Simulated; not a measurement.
Reactions of CH$_{8}$O$_{4}$Si$_{2}$, SMILES `CO[Si](O)(O)O[SiH3]`.

Gas-phase electronic energies from the program, PBE0-D4/def2-TZVP geometries. CCSD(T)/CBS adds triple-zeta CCSD(T) − MP2 to the extrapolated MP2 energy (def2 sets, frozen cores). This one scheme is used for every species, atoms too. No spin–orbit coupling; open shells (•) take unrestricted orbitals. Spin–orbit coupling would lower the free atoms: a little for C, O, Si. Bonds to Ge are less sure, by a few kJ/mol each and by 10 to 20 or more in all where they break to atoms, as the def2 sets lack core-valence functions. Scalar relativity is left out up to krypton. One conformer a species, not always the lowest.

| reaction | CCSD/CBS(def2) (kJ/mol) |
| --- | --- |
| `CO[Si](O)(O)O[SiH3]` + NH₃ → `CO[Si](N)(O)O` + `O[SiH3]` | 70 |
| `CO[Si](O)(O)O[SiH3]` + `[OH][GeH]([OH])[OH]` → `[OH][GeH]([OH])[O][SiH3]` + `CO[Si](O)(O)O` | 11 |
| `CO[Si](O)(O)O[SiH3]` + `O[Si](O)(F)O[SiH3]` → `O[Si](F)(O[SiH3])O[SiH3]` + `CO[Si](O)(O)O` | 8 |
| `CO[Si](O)(O)O[SiH3]` + SiH₄ → `O[Si](O)([SiH3])O[SiH3]` + CH₃OH | 136 |
| `CO[Si](O)(O)O[SiH3]` + `[SiH3]SS` → `[SiH3]SS[SiH3]` + `CO[Si](O)(O)O` | 55 |
| `CO[Si](O)(O)O[SiH3]` + H₂O → `CO[Si](O)(O)O` + `O[SiH3]` | 30 |
| `CO[Si](O)(O)O[SiH3]` + H₂ → `CO[SiH](O)O` + `O[SiH3]` | 119 |
| `CO[Si](O)(O)O[SiH3]` + `CC` → `CC[Si](O)(O)OC` + `O[SiH3]` | 143 |
| `CO[Si](O)(O)O[SiH3]` → C• + 8 H• + 4 O• + 2 Si• | 5870 |
| `CO[Si](O)(O)O[SiH3]` + `[CH2]1[NH][GeH2]1` → `[SiH3][GeH]1[CH2][NH]1` + `CO[Si](O)(O)O` | 87 |

Q: Give the CCSD(T)/CBS values in the same order. (An estimate is asked.)

A: The calculation gave: 69, 11, 8, 133, 50, 30, 120, 139, 5950, 82 kJ/mol.

Largest T1 diagnostic: 0.013, for `[SiH3][GeH]1[CH2][NH]1`.

Wall-clock times of runs on species here (2 to 17 atoms): PBE0-D4/def2-TZVP relaxation (21 runs), 0.15 s to 6.1 min each on 2 to 4 threads, plus one NVIDIA H100 GPU for 6 of the runs; PBE0-D4/def2-TZVP vibrational analysis (13 runs), 0.15 s to 3.5 min each on 2 to 4 threads. They ran on various AMD EPYC, Arm Neoverse and Intel Xeon processors (where recorded). Some hosts and some GPUs were shared, so the times are rough. The program was a development build.
